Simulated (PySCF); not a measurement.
Si(CCH)(Cl)(Me)2 (C₄H₇ClSi), SMILES C#C[Si](C)(Cl)C. Heavy atoms are numbered as in [CH:1]#[C:2][Si:3]([CH3:4])([CH3:5])[Cl:6]. Hydrogens are named by the atom that carries them.

Coordinates come from a B3LYP-D3(BJ)/def2-SVP optimisation.

The numbers are results of CAM-B3LYP/def2-TZVP (PySCF), not measurements.

ESP charges are fitted to the potential on shells at 1.4 to 2.0 van der Waals radii. Atomic charges (e), one atom of each kind:

| atom | Mulliken | IAO | meta-Löwdin | ESP fit | Löwdin |
|---|---|---|---|---|---|
| C1 (CH) | -0.12 | -0.18 | -0.15 | -0.32 | -0.09 |
| C2 | -0.23 | -0.35 | -0.31 | -0.21 | -0.18 |
| Si3 | 0.49 | 1.18 | 1.02 | 0.81 | -0.03 |
| C4 (CH3) | -0.46 | (withheld) | -0.60 | -0.76 | -0.43 |
| Cl6 | -0.26 | (withheld) | -0.33 | -0.25 | 0.20 |
| H on C1 | 0.21 | 0.20 | 0.18 | 0.30 | 0.13 |
| H on C4 | 0.14 | (withheld) | 0.14 | 0.19 | 0.14 |

Q: Fill in the missing entries. (The exact figures need the calculation; the answer reports its results.)

A: 
- C4 (CH3), IAO: -0.73
- Cl6, IAO: -0.35
- H on C4, IAO: 0.16

Q: Give the Mayer and Wiberg (Löwdin basis) orders of the bonds. (An estimate is asked for; the answer gives what the named calculation found.)

A: 
```json
[
 {"bond": "C1–C2", "Mayer": "2.86", "Wiberg": "3.01"},
 {"bond": "C2–Si3", "Mayer": "0.95", "Wiberg": "1.09"},
 {"bond": "Si3–C4", "Mayer": "1.00", "Wiberg": "1.18"},
 {"bond": "Si3–C5", "Mayer": "1.00", "Wiberg": "1.18"},
 {"bond": "Si3–Cl6", "Mayer": "1.17", "Wiberg": "1.69"}
]
```
